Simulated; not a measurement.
Consider the ligand exchange at the Si–N bond: `O=CN[SiH2]O` + HI → `O[SiH2]I` + `NC=O`.

Program: an electronic-structure code. Geometries: PBE0-D4/def2-TZVP. ΔE: electronic, gas phase. CCSD(T)/CBS adds triple-zeta CCSD(T) − MP2 to the extrapolated MP2 energy (def2 sets, frozen cores). This one scheme is used for every species. DFT in def2-TZVPP. def2 core potentials past Kr. For I outer-core shells are correlated without core-valence functions, which leaves a few kJ/mol of doubt a bond. Each species was taken in one conformer, which may not be the lowest.

```
      species  PBE0 energy (Eh)
`O=CN[SiH2]O`        -535.61696
           HI        -298.31821
   `O[SiH2]I`        -664.16712
       `NC=O`        -169.77912
```

**Question.** Work out ΔE.

**Answer.** ΔE = (-664.16712) + (-169.77912) − (-535.61696) − (-298.31821) = -0.01107 Eh = -0.30 eV. CCSD(T)/CBS gives -0.19 eV.

Largest T1 diagnostic among the species: 0.016.

The D4 term adds +0.04 eV with B3LYP and +0.02 eV with PBE0; it sums over pairs of atoms, weighted by their polarisabilities, and B3LYP, whose exchange is more repulsive, gets the larger term.

B3LYP here is the variant with VWN-RPA as its local correlation; programs differ in this.

Wall times of runs on species here (2 to 10 atoms): PBE0-D4/def2-TZVPP single point (4 runs), 0.3 to 14 s each; CCSD(T)/def2-TZVPP single point (4 runs), 0.8 s to 3 min each. They ran on 2 to 4 threads of various AMD EPYC and Arm Neoverse processors (where recorded). Some hosts were shared with other jobs. The program was a development build.
